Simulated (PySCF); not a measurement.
Highest harmonic wavenumber (cm⁻¹) of eight compounds of closed-shell metals: PBE-D3(BJ) beside B3LYP-D3(BJ), computed with PySCF for isolated molecules in the bases named; differences from unrounded values. The eight are the first of their class met in an unordered collection, after screening for sound electronic states; none was chosen by its value. Each level has its own optimised geometry.

| molecule | basis | B3LYP-D3(BJ) | PBE-D3(BJ) | difference |
|---|---|---|---|---|
| Al2(mu-H)2(F)4 (Al2F4H2), SMILES [F][AlH][F].[F][AlH][F] (of the two monomers; the molecule is their bridged dimer), neutral, multiplicity 1 | def2-SVP | 1598 | 1539 | -59 |
| Ga(F)(OMe)(NH2) (CH5FGaNO), SMILES C[O][Ga]([NH2])[F] | def2-SVP | 3690 | 3592 | -98 |
| Al(Me)2(OH)(OH2) (C₂H₉AlO₂), SMILES O.[CH3][Al]([CH3])[OH] (of its parts, which are bonded in the computed structure), neutral, multiplicity 1 | def2-SVP | 3925 | 3808 | -117 |
| Al(H)(Cl)(NMe2) (C2H7AlClN), SMILES [Cl][AlH][N](C)C | def2-SVP | 3115 | 3054 | -62 |
| Zn(Et)(NH2) (C2H7NZn), SMILES C[CH2][Zn][NH2] | def2-SVP | 3592 | 3505 | -87 |
| Zn(F)(Et) (C₂H₅FZn), SMILES C[CH2][Zn][F] | def2-SVP | 3105 | 3055 | -50 |
| Al(H)(OH)2(AsH3) (AlAsH6O2), SMILES [AsH3].[OH][AlH][OH] (of its parts, which are bonded in the computed structure), neutral, multiplicity 1 | def2-SVP | 3923 | 3814 | -110 |
| Ga(H)2(Me)(NH3) (CH8GaN), SMILES N.[GaH2][CH3] (of its parts, which are bonded in the computed structure), neutral, multiplicity 1 | def2-SVP | 3588 | 3520 | -68 |

PBE-D3(BJ) lies below B3LYP-D3(BJ) in 8 and above it in 0 of the eight; the mean signed difference is -81 and the largest -117 cm⁻¹.
